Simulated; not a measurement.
Program: an electronic-structure code.

Input:

```yaml
crystal:
  lattice:
    - [11.18, 0.0, 0.0]
    - [0.0, 11.18, 0.0]
    - [0.0, 0.0, 21.385]
  atoms:
    - { symbol: Rb, position: [0.25, 0.25, 0.0467617] }
    - { symbol: Rb, position: [0.75, 0.25, 0.0467617] }
    - { symbol: Rb, position: [0.25, 0.75, 0.0467617] }
    - { symbol: Rb, position: [0.75, 0.75, 0.0467617] }
    - { symbol: Rb, position: [-0.00368898, -0.0037161, 0.18376494] }
    - { symbol: Rb, position: [0.50519303, -0.00391241, 0.18332821] }
    - { symbol: Rb, position: [-0.00380264, 0.50513291, 0.18338595] }
    - { symbol: Rb, position: [0.50529717, 0.50532168, 0.18311595] }
    - { symbol: Rb, position: [0.25274714, 0.25263982, 0.30262955] }
    - { symbol: Rb, position: [0.75012913, 0.25149717, 0.31111428] }
    - { symbol: Rb, position: [0.25161311, 0.75004502, 0.31112268] }
    - { symbol: Rb, position: [0.75124747, 0.75117646, 0.32030898] }
    - { symbol: Rb, position: [0.01377306, 0.01373796, 0.44565224] }
    - { symbol: Rb, position: [0.48911359, 0.01333555, 0.44640647] }
    - { symbol: Rb, position: [0.01341474, 0.48898115, 0.44635556] }
    - { symbol: Rb, position: [0.49020264, 0.49010876, 0.4476143] }
    - { symbol: Rb, position: [0.75229981, 0.75215796, 0.56243038] }
basis:
  ecutwfc: 420.0
kpoints:
  mp_grid: { grid: [2, 2, 1] }
hamiltonian:
  xc: pbe
scf:
  occupations: { method: fermi_dirac, width: 0.1 }
  lower_state_search: "off"
neb:
  images: 7
  f_tol: 0.05
  initial_path: linear
  max_iterations: 23
  optimiser: fire
  constraints: [{ sites: [0, 1, 2, 3] }]
  final_atoms:
    - { symbol: Rb, position: [0.25, 0.25, 0.04676175] }
    - { symbol: Rb, position: [0.75, 0.25, 0.04676175] }
    - { symbol: Rb, position: [0.25, 0.75, 0.04676175] }
    - { symbol: Rb, position: [0.75, 0.75, 0.04676175] }
    - { symbol: Rb, position: [0.00369046, 0.0037203, 0.18376985] }
    - { symbol: Rb, position: [0.49480893, 0.00391766, 0.18332988] }
    - { symbol: Rb, position: [0.00380842, 0.494866, 0.18338862] }
    - { symbol: Rb, position: [0.49469966, 0.49467565, 0.18311416] }
    - { symbol: Rb, position: [0.24874463, 0.24881888, 0.32030271] }
    - { symbol: Rb, position: [0.74838628, 0.24994691, 0.31111976] }
    - { symbol: Rb, position: [0.24986363, 0.74849954, 0.31111293] }
    - { symbol: Rb, position: [0.74725478, 0.74736292, 0.30263602] }
    - { symbol: Rb, position: [0.24769524, 0.24783705, 0.56243258] }
    - { symbol: Rb, position: [0.51088381, -0.01333487, 0.44640853] }
    - { symbol: Rb, position: [-0.01341354, 0.51101639, 0.44635717] }
    - { symbol: Rb, position: [0.5097931, 0.50988752, 0.44761858] }
    - { symbol: Rb, position: [0.9862219, 0.986257, 0.4456491] }
  order_check: false
```

Command:

```bash
$ dft run input.yaml --threads 4 --pin off --max-ram 10240MiB --backend cpu --events-out ev --progress --plain --runs-dir out
```

What happens?

The program refused the input.

```
Error: 4 input errors — fix all and re-run
  1. invalid value for `neb.final_atoms`: atom 0 component z is constrained but differs between the endpoints (Δ = 1.069e-6 Å) — what is held must be identical in both
  2. invalid value for `neb.final_atoms`: atom 1 component z is constrained but differs between the endpoints (Δ = 1.069e-6 Å) — what is held must be identical in both
  3. invalid value for `neb.final_atoms`: atom 2 component z is constrained but differs between the endpoints (Δ = 1.069e-6 Å) — what is held must be identical in both
  4. invalid value for `neb.final_atoms`: atom 3 component z is constrained but differs between the endpoints (Δ = 1.069e-6 Å) — what is held must be identical in both
```
